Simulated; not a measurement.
A set of 12 reactions (group exchange), with CCSD(T)/CBS values in kJ/mol:

```
                                                                         reaction      ΔE
   `F[SiH](Cl)C#[C][GeH3]` + `C[SiH2]C#N` → `C[SiH]([GeH3])C#N` + `C#C[SiH](F)Cl`     2.3
                    `[BH2][GeH]1[CH2][O]1` + `CF` → `F[CH2][GeH]1[CH2][O]1` + BH₃    46.8
          `[OH][SnH2][SeH]` + `CC(O)(F)CO` → `O[CH2][SnH2][OH]` + `CC(O)(F)[SeH]`   154.0
            `C[CH2][SbH][SiH3]` + `C#CS[SiH3]` → `[SiH3][S][SbH][SiH3]` + `C#CCC`  -102.0
                          `FB(CCl)[SiH2]S` + `C=[Se]` → `ClCC=[Se]` + `FB[SiH2]S`    34.8
              `C[CH2][Sn][F]` + `OC(=S)O[SiH3]` → `[F][Sn][O][SiH3]` + `CCC(O)=S`  -111.7
                  `N[CH2][Al]([OH])[OH]` + `C#CF` → `C#[C][Al]([OH])[OH]` + `NCF`  -186.4
                `O=CC(O)[SiH3]` + `CCCCC(CC)CO` → `O=CC(O)[SiH2]O` + `CCCCC(C)CC`  -185.4
         `[CH3][AlH][GeH2][CH3]` + `C=CF` → `C=[C](F)[GeH2][CH3]` + `[CH3][AlH2]`    38.6
                                               `ClC(Cl)I` + BH₃ → `BC(Cl)I` + HCl  -127.6
                  `O[SiH2]C[SiH](O)F` + `C=NC=O` → `C=N[SiH](O)F` + `O=CC[SiH2]O`   -16.9
`[CH3][Al]([OH])[C](=N)Cl` + `[AlH2][Br]` → `[CH3][Al]([OH])[AlH2]` + `N=C(Cl)Br`   255.7
```

Calculated with an electronic-structure code (gas phase, PBE0-D4/def2-TZVP geometries, no zero-point term in ΔE). CBS: MP2 limit from def2 TZ/QZ plus the TZ coupled-cluster correction, frozen cores. This one scheme is used for every species. Functionals use def2-TZVPP. B3LYP here is the variant with VWN-RPA as its local correlation; programs differ in this. Elements past krypton have def2 core potentials. For Br, Ge, I, Sb, Se, Sn outer-core shells are correlated without core-valence functions, which leaves a few kJ/mol of doubt a bond. Scalar relativity is left out up to krypton. Each species was taken in one conformer, which may not be the lowest. Close contacts that the SMILES don't draw, and that count in the energies: I···B 2.47 Å in `BC(Cl)I`.

(1) Give the mean, mean absolute and largest difference (level minus CCSD(T)/CBS, kJ/mol) for: r2SCAN-D4, PBE0-D4, B3LYP-D4, ωB97X-V, PBE, PBE0, B3LYP, MP2/def2-TZVPP, SCS-MP2/def2-TZVPP, CCSD(T)/def2-TZVPP, HF/def2-QZVPP, MP2/def2-QZVPP, SCS-MP2/def2-QZVPP, HF/CBS(def2). (Best estimate.)

The largest T1 diagnostic in the set is 0.018, for `[BH2][GeH]1[CH2][O]1` (customary mark 0.02).

CCSD(T)/CBS is a level of theory with its own doubt, and the functionals carry their triple-zeta basis error, so these figures describe this set and don't rank the functionals.

## Answers

(1) Computed: 
```json
{"level": "r2SCAN-D4", "mean": "1.5", "mean absolute": "4.7", "largest": "11.5"}
{"level": "PBE0-D4", "mean": "2.4", "mean absolute": "8.5", "largest": "19.3"}
{"level": "B3LYP-D4", "mean": "1.1", "mean absolute": "3.6", "largest": "6.9"}
{"level": "ωB97X-V", "mean": "1.5", "mean absolute": "4.9", "largest": "10.1"}
{"level": "PBE", "mean": "1.9", "mean absolute": "13.1", "largest": "-31.7"}
{"level": "PBE0", "mean": "2.1", "mean absolute": "8.4", "largest": "-19.6"}
{"level": "B3LYP", "mean": "0.7", "mean absolute": "3.8", "largest": "-7.9"}
{"level": "MP2/def2-TZVPP", "mean": "-0.9", "mean absolute": "4.5", "largest": "8.5"}
{"level": "SCS-MP2/def2-TZVPP", "mean": "-0.9", "mean absolute": "5.0", "largest": "12.2"}
{"level": "CCSD(T)/def2-TZVPP", "mean": "0.5", "mean absolute": "3.7", "largest": "6.9"}
{"level": "HF/def2-QZVPP", "mean": "0.2", "mean absolute": "13.8", "largest": "24.2"}
{"level": "MP2/def2-QZVPP", "mean": "-1.4", "mean absolute": "3.8", "largest": "-8.4"}
{"level": "SCS-MP2/def2-QZVPP", "mean": "-1.4", "mean absolute": "5.2", "largest": "10.0"}
{"level": "HF/CBS(def2)", "mean": "0.2", "mean absolute": "13.8", "largest": "24.2"}
```

Wall times of runs on species here (2 to 27 atoms): PBE0-D4/def2-TZVPP single point (47 runs), 0.2 to 10 s each on 2 to 6 threads, plus one NVIDIA H100 GPU for 4 of the runs; r2SCAN-D4/def2-TZVPP single point (47 runs), 0.6 to 12 s each on 2 to 6 threads, plus one NVIDIA H100 GPU for 4 of the runs; wB97X-V/def2-TZVPP single point (47 runs), 0.6 to 22 s each on 2 to 6 threads, plus one NVIDIA H100 GPU for 4 of the runs; MP2/def2-QZVPP single point (39 runs), 5 to 52 s each on 2 to 6 threads, plus one NVIDIA H100 GPU for 5 of the runs; PBE0-D4/def2-TZVP relaxation (47 runs), 0.65 s to 6.6 min each on 2 to 6 threads, plus one NVIDIA H100 GPU for 5 of the runs; PBE0-D4/def2-TZVP vibrational analysis (32 runs), 1.5 s to 5.6 min each on 2 to 4 threads, plus one NVIDIA H100 GPU for one of the runs. They ran on various AMD EPYC, Arm Neoverse and Intel Xeon processors (where recorded). Some hosts and some GPUs were shared, and the program was a development build.
